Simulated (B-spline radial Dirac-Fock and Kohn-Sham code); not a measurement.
Cross section and asymmetry of the 5p3/2 subshell of Fr⁷⁺

System: Fr⁷⁺, 1s2 2s2 2p6 3s2 3p6 3d10 4s2 4p6 4d10 4f14 5s2 5p6 5d10 6s2. The computed 5p3/2 threshold is 236.0 eV; without correlation, outer thresholds are uncertain by 1 to 2 eV.

Method: the independent-particle Dirac-Slater model, thresholds from Dirac-Fock. Computed with a B-spline atomic structure program. Interchannel coupling and autoionising resonances are not included, so magnitudes near threshold are approximate.

```tsv
kinetic energy (eV)	σ (Mb)	β
1.5	0.248	-0.67
2.3	0.247	-0.66
3.7	0.245	-0.65
5.7	0.243	-0.63
9.0	0.239	-0.61
14.0	0.233	-0.58
21.9	0.224	-0.54
34.2	0.213	-0.48
53.5	0.198	-0.37
83.7	0.178	-0.22
130.9	0.154	0.02
204.6	0.125	0.31
319.9	0.0960	0.63
```

The cross section shows no minimum in this range. It is largest at the lowest energy, 0.248 Mb. β ranges from -0.67 (at 1.5 eV) to 0.78.

Run: 5.7 s of CPU time on 1 thread of Neoverse-V1 (shared host), peak memory 0.40 GiB.
